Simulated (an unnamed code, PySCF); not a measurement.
CH8FN3Si, SMILES FC[Si](N)(N)N. Atoms are numbered in the order given.

```xyz
14

N     -1.8082     0.0602     0.5149
Si    -0.1577    -0.3485     0.1898
N     -0.0376    -1.1227    -1.3504
N      0.3379    -1.2072     1.6099
C      1.0876     1.0811     0.0096
F      0.9691     1.6535    -1.2666
H     -2.0801     0.4688     1.4037
H     -2.3916     0.4010    -0.2419
H      0.3127    -0.5620    -2.1221
H     -0.7055    -1.8196    -1.6628
H     -0.3120    -1.8702     2.0231
H      1.2892    -1.5566     1.6785
H      2.1310     0.7348     0.1334
H      0.9175     1.8703     0.7639
```
Charge 0, spin multiplicity 1.

Geometry: B3LYP-D3(BJ)/def2-SVP. The structure was generated by enumeration, and PubChem lists no compound with its InChIKey, so it may never have been made. The values are those of a single conformer.

Two levels are set side by side: PBE-D3(BJ)/def2-SVP (unnamed code) and B3LYP-D3(BJ)/def2-SVP (unnamed code). Each level has its own optimised geometry; the coordinates shown are those of the second. Frequencies come from the Hessian of PySCF at each geometry. Differences are taken from unrounded values.

| quantity | B3LYP-D3(BJ) | PBE-D3(BJ) | PBE-D3(BJ) minus B3LYP-D3(BJ) |
|---|---|---|---|
| mean bond length (Å) | 1.293 | 1.301 | 0.009 |
| bond N1–Si2 (Å) | 1.731 | 1.743 | 0.012 |
| bond Si2–N3 (Å) | 1.728 | 1.740 | 0.012 |
| bond Si2–N4 (Å) | 1.732 | 1.743 | 0.011 |
| bond Si2–C5 (Å) | 1.904 | 1.914 | 0.010 |
| bond C5–F6 (Å) | 1.404 | 1.408 | 0.005 |
| bond N1–H7 (Å) | 1.015 | 1.023 | 0.008 |
| bond N1–H8 (Å) | 1.015 | 1.022 | 0.008 |
| bond N3–H9 (Å) | 1.016 | 1.024 | 0.008 |
| bond N3–H10 (Å) | 1.015 | 1.022 | 0.008 |
| bond N4–H11 (Å) | 1.016 | 1.024 | 0.008 |
| bond N4–H12 (Å) | 1.016 | 1.023 | 0.008 |
| bond C5–H13 (Å) | 1.106 | 1.116 | 0.009 |
| bond C5–H14 (Å) | 1.105 | 1.114 | 0.009 |
| highest harmonic wavenumber (cm⁻¹) | 3667 | 3589 | -78 |
| mean harmonic wavenumber (cm⁻¹) | 1322 | 1291 | -32 |
| zero-point energy (kcal/mol) | 68.06 | 66.42 | -1.64 |

Exact exchange shortens and stiffens bonds; PBE has none. Differences between two approximate levels are no errors against the true value.
